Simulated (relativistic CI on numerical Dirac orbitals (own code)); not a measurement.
**Energy levels of Lv14+**

Computed by Dirac-Coulomb-Breit CI, orbitals from a KLI potential per configuration, a model potential for QED, unscaled Slater integrals (own radial code, finite nucleus).

Configuration list (outside the closed core [Xe] 4f14 5d10): 5f14.6s2.6p6.6d2, 5f14.6s2.6p6.6d.7s, 5f14.6s2.6p6.7s2, 5f14.6s2.6p6.6d.6f, 5f14.6s2.6p5.6d3, 5f14.6s2.6p6.6d.7p, 5f14.6s2.6p6.6f2, 5f14.6s2.6p6.7s.7p, 5f14.6s2.6p6.5g2, 5f14.6s2.6p6.6f.7s, 5f14.6s2.6p6.6d.5g, 5f14.6s2.6p6.5g.7s, 5f14.6s2.6p6.6d.6g, 5f14.6s2.6p6.7p2, 5f14.6s2.6p5.6d2.6f, 5f14.6s2.6p6.6d.7d, 5f14.6s2.6p6.6f.7p, 5f14.6s2.6p6.5g.7p, 5f14.6s2.6p6.6d.8s, 5f14.6s2.6p6.5g.6f, 5f14.6s.6p6.6d3, 5f14.6s2.6p6.6g2, 5f14.6s2.6p5.6d2.7s, 5f14.6s2.6p6.6g.7s, 5f13.6s2.6p6.6d2.5g, 5f13.6s2.6p6.6d3, 5f14.6s2.6p6.6d.8p, 5f14.6s2.6p6.6d.7f, 5f14.6s2.6p5.6d2.6g, 5f14.6s2.6p6.6g.7p. Double excitations out of closed p, d and f shells are left out; levels of such configurations are missing from the list, as are those of other unlisted configurations, and high levels can miss mixing partners. These lack a partner that the ground configuration has and come out too high: 5f14.6s2.6p5.6d2.6f, 5f14.6s2.6p5.6d2.7s, 5f13.6s2.6p6.6d2.5g, 5f14.6s2.6p5.6d2.6g.

The lowest level is 5f14.6s2.6p6.6d2 3F_2, with 75 % of that term; Hund's rules for 5f14.6s2.6p6.6d2 give 3F with J = 2, in agreement.

```tsv
No.	Configuration	Term	J	E (cm⁻¹)	%	Next component (%)	Lifetime (s)	jj configuration (%)
1	5f14.6s2.6p6.6d2	3F	2	0	75	22 1D		6d3/2^2 (98)
2	5f14.6s2.6p6.6d2	3P	0	26393	74	26 1S	4.99e-01	6d3/2^2 (97)
3	5f14.6s2.6p6.6d2	3F	3	58752	99	1 5f14.6s2.6p5.6d2.6f 3F	2.58e-04	6d3/2 6d5/2 (99)
4	5f14.6s2.6p6.6d2	3P	2	70874	48	32 1D	4.94e-04	6d3/2 6d5/2 (98)
5	5f14.6s2.6p6.6d2	1G	4	74852	65	35 3F	2.50e-02	6d3/2 6d5/2 (96)
6	5f14.6s2.6p6.6d2	3P	1	75491	99	1 5f14.6s2.6p5.6d2.6f 3P	5.35e-04	6d3/2 6d5/2 (99)
7	5f14.6s2.6p6.6d2	3F	4	127749	65	35 1G	1.85e-04	6d5/2^2 (96)
8	5f14.6s2.6p6.6d2	3P	2	136173	49	45 1D	1.72e-04	6d5/2^2 (99)
9	5f14.6s2.6p6.6d2	1S	0	167699	73	26 3P	8.84e-05	6d5/2^2 (97)
10	5f14.6s2.6p6.6d.7s	3D	1	280922	100		5.39e-06	6d3/2 7s (100)
11	5f14.6s2.6p6.6d.7s	3D	2	285801	70	29 1D	4.37e-06	6d3/2 7s (98)
12	5f14.6s2.6p6.6d.7s	3D	3	343869	100		4.25e-06	6d5/2 7s (100)
13	5f14.6s2.6p6.6d.7s	1D	2	355154	70	29 3D	3.50e-06	6d5/2 7s (98)
14	5f14.6s2.6p6.6d.7p	3F°	2	425679	72	21 1D°	3.17e-11	6d3/2 7p1/2 (98)
15	5f14.6s2.6p6.6d.7p	3D°	1	434758	52	29 1P°	1.73e-11	6d3/2 7p1/2 (96)
16	5f14.6s2.6p5.6d3	3D°	2	491564	25	22 5F°	3.13e-10	6p3/2^3 6d3/2^3 (88)
17	5f14.6s2.6p6.6d.7p	3P°	2	493913	41	36 3D°	1.93e-11	6d5/2 7p1/2 (93)
18	5f14.6s2.6p6.6d.7p	3F°	3	496388	44	28 1F°	2.04e-11	6d5/2 7p1/2 (95)
19	5f14.6s2.6p5.6d3	5D°	1	496771	34	21 5F°	3.87e-10	6p3/2^3 6d3/2^3 (86)
20	5f14.6s2.6p5.6d3	5D°	0	502574	62	34 3P°	4.77e-09	6p3/2^3 6d3/2^3 (90)
21	5f14.6s2.6p5.6d3	3F°	3	509511	23	16 5G°	5.66e-10	6p3/2^3 6d3/2^3 (92)
22	5f14.6s2.6p5.6d3	5F°	3	537905	34	29 5D°	2.99e-09	6p3/2^3 6d3/2^2 6d5/2 (92)
23	5f14.6s2.6p5.6d3	5S°	2	544409	32	20 3P°	1.12e-09	6p3/2^3 6d3/2^2 6d5/2 (92)
24	5f14.6s2.6p5.6d3	5F°	4	546898	31	30 5G°	1.84e-09	6p3/2^3 6d3/2^2 6d5/2 (92)
25	5f14.6s2.6p5.6d3	3F°	2	551864	42	33 5D°	4.14e-10	6p3/2^3 6d3/2^2 6d5/2 (92)
26	5f14.6s2.6p5.6d3	5D°	1	555428	39	38 3D°	3.06e-10	6p3/2^3 6d3/2^2 6d5/2 (94)
27	5f14.6s2.6p5.6d3	3G°	3	558345	45	27 3F°	3.75e-10	6p3/2^3 6d3/2^2 6d5/2 (88)
28	5f14.6s2.6p5.6d3	3G°	5	558651	28	27 3H°	1.79e-09	6p3/2^3 6d3/2^2 6d5/2 (90)
29	5f14.6s2.6p5.6d3	3F°	4	559122	30	18 1G°	2.43e-09	6p3/2^3 6d3/2^2 6d5/2 (92)
30	5f14.6s2.6p5.6d3	3P°	0	560934	45	28 5D°	9.05e-10	6p3/2^3 6d3/2^2 6d5/2 (87)
31	5f14.6s2.6p5.6d3	3H°	6	564457	45	21 3I°	6.25e-02	6p3/2^3 6d3/2^2 6d5/2 (96)
32	5f14.6s2.6p6.7s2	1S	0	567490	99	1 5f14.6s2.6p6.7p2 1S	7.78e-09	closed (99)
33	5f14.6s2.6p5.6d3	3G°	4	571313	31	17 3F°	1.17e-09	6p3/2^3 6d3/2^2 6d5/2 (92)
34	5f14.6s2.6p5.6d3	3S°	1	571509	34	27 3P°	3.69e-10	6p3/2^3 6d3/2^2 6d5/2 (92)
35	5f14.6s2.6p5.6d3	3G°	3	573154	24	21 3F°	6.47e-10	6p3/2^3 6d3/2^2 6d5/2 (80)
36	5f14.6s2.6p5.6d3	3D°	2	573169	31	25 1D°	8.49e-10	6p3/2^3 6d3/2^2 6d5/2 (93)
37	5f14.6s2.6p5.6d3	3G°	3	575688	43	23 5f14.6s2.6p6.6d.6f 3G°	3.80e-10	6p3/2^3 6d3/2^2 6d5/2 (65)
38	5f14.6s2.6p6.6d.6f	3F°	2	585500	33	20 5f14.6s2.6p5.6d3 3F°	1.16e-10	6d3/2 6f5/2 (56)
39	5f14.6s2.6p5.6d3	3G°	5	586319	34	28 1H°	2.12e-09	6p3/2^3 6d3/2^2 6d5/2 (93)
40	5f14.6s2.6p5.6d3	5D°	4	591587	37	22 3G°	2.76e-09	6p3/2^3 6d3/2^2 6d5/2 (77)
41	5f14.6s2.6p5.6d3	3P°	2	597970	36	18 3D°	4.78e-10	6p3/2^3 6d3/2^2 6d5/2 (89)
42	5f14.6s2.6p5.6d3	3G°	4	601411	25	19 5f14.6s2.6p6.6d.6f 3H°	2.74e-09	6p3/2^3 6d3/2 6d5/2^2 (64)
43	5f14.6s2.6p6.6d.6f	3H°	4	603709	47	17 1G°	7.37e-10	6d3/2 6f5/2 (63)
44	5f14.6s2.6p6.6d.6f	3D°	1	603805	28	23 5f14.6s2.6p5.6d3 3D°	7.78e-10	6d3/2 6f5/2 (48)
45	5f14.6s2.6p5.6d3	3D°	2	604106	26	18 5S°	3.63e-10	6p3/2^3 6d3/2 6d5/2^2 (79)
46	5f14.6s2.6p6.6d.6f	3G°	4	607647	26	18 5f14.6s2.6p5.6d3 3G°	7.75e-11	6d3/2 6f7/2 (51)
47	5f14.6s2.6p6.6d.6f	3F°	3	608497	21	15 3D°	9.14e-11	6p3/2^3 6d3/2 6d5/2^2 (44)
48	5f14.6s2.6p5.6d3	5G°	5	609724	26	25 5F°	8.07e-10	6p3/2^3 6d3/2 6d5/2^2 (80)
49	5f14.6s2.6p5.6d3	3D°	3	611038	35	26 5P°	3.25e-10	6p3/2^3 6d3/2^2 6d5/2 (72)
50	5f14.6s2.6p5.6d3	3D°	2	614479	26	16 3F°	6.13e-11	6p3/2^3 6d3/2 6d5/2^2 (66)
51	5f14.6s2.6p5.6d3	3G°	5	617612	32	21 5f14.6s2.6p6.6d.6f 3H°	1.26e-10	6p3/2^3 6d3/2 6d5/2^2 (52)
52	5f14.6s2.6p5.6d3	5G°	6	618397	53	26 3I°	3.07e-04	6p3/2^3 6d3/2 6d5/2^2 (92)
53	5f14.6s2.6p6.6d.7p	3D°	2	618962	39	19 1D°	1.07e-11	6d3/2 7p3/2 (81)
54	5f14.6s2.6p5.6d3	3P°	1	622351	58	13 5D°	3.32e-11	6p3/2^3 6d3/2 6d5/2^2 (72)
55	5f14.6s2.6p5.6d3	3D°	1	623869	33	22 1P°	5.05e-12	6p3/2^3 6d3/2^2 6d5/2 (74)
56	5f14.6s2.6p5.6d3	3D°	3	624306	43	20 1F°	1.55e-10	6p3/2^3 6d3/2 6d5/2^2 (78)
57	5f14.6s2.6p6.6d.7p	3P°	1	625506	47	35 3D°	8.33e-12	6d3/2 7p3/2 (90)
58	5f14.6s2.6p5.6d3	3F°	4	625677	44	22 3G°	1.70e-09	6p3/2^3 6d3/2 6d5/2^2 (88)
59	5f14.6s2.6p6.6d.7p	3F°	3	626167	46	33 1F°	1.01e-11	6d3/2 7p3/2 (88)
60	5f14.6s2.6p5.6d3	3G°	5	629155	32	22 3H°	4.83e-10	6p3/2^3 6d3/2 6d5/2^2 (84)
61	5f14.6s2.6p5.6d3	3I°	7	629385	100		7.43e-04	6p3/2^3 6d3/2 6d5/2^2 (100)
62	5f14.6s2.6p6.6d.7p	3P°	0	630295	94	4 5f14.6s2.6p5.6d3 3P°	1.02e-11	6d3/2 7p3/2 (94)
63	5f14.6s2.6p5.6d3	3F°	3	636767	28	25 3D°	2.01e-10	6p3/2^3 6d3/2 6d5/2^2 (86)
64	5f14.6s2.6p6.6d.6f	3F°	3	638676	33	25 5f14.6s2.6p5.6d3 3F°	6.21e-11	6p3/2^3 6d3/2 6d5/2^2 (57)
65	5f14.6s2.6p6.6d.6f	3P°	2	638833	20	18 5f14.6s2.6p5.6d3 3P°	3.17e-11	6p3/2^3 6d3/2 6d5/2^2 (50)
66	5f14.6s2.6p5.6d3	3G°	4	640295	22	21 5f14.6s2.6p6.6d.6f 1G°	4.53e-11	6d5/2 6f5/2 (39)
67	5f14.6s2.6p5.6d3	3P°	0	641935	70	12 5D°	1.49e-10	6p3/2^3 6d3/2 6d5/2^2 (80)
68	5f14.6s2.6p5.6d3	1G°	4	643522	37	19 5D°	8.22e-10	6p3/2^3 6d3/2 6d5/2^2 (83)
69	5f14.6s2.6p5.6d3	3D°	1	644029	62	11 1P°	1.22e-10	6p3/2^3 6d3/2 6d5/2^2 (95)
70	5f14.6s2.6p5.6d3	3H°	6	645511	67	26 1I°	4.05e-04	6p3/2^3 6d3/2 6d5/2^2 (98)
```

Energies count from the lowest computed level; ° marks odd parity; lifetimes are radiative, by E1, M1, E2, M2, E3 decay to levels of this space only. Filled j subshells are mostly left out of the jj labels.

The mean weight of the leading LS term, summed over parents, in these 70 levels is 48 %, and that of the leading jj configuration (from the same eigenvectors) 85 %, so jj coupling describes them better and the LS labels are nominal.

At this charge energies of transitions that change n are usually good to better than 1 %, and those within a shell (Δn = 0) to a few per cent. Terms inside the open d or f shell come out 10 to 20 % too wide with unscaled integrals. Levels and lines within the n = 5 or 6 shells can be off by up to 10 % or somewhat more, and those that change n by about 2 %, since core polarisation is missing.

LS names give the leading component of a level, which can be under half, so a name can repeat, a term be missing and a line seem to break the LS rules.

Cost: the run behind this needed 12 s of wall time on one thread of Intel Xeon Platinum 8175M (Skylake/Cascade Lake). The host was shared with other jobs.
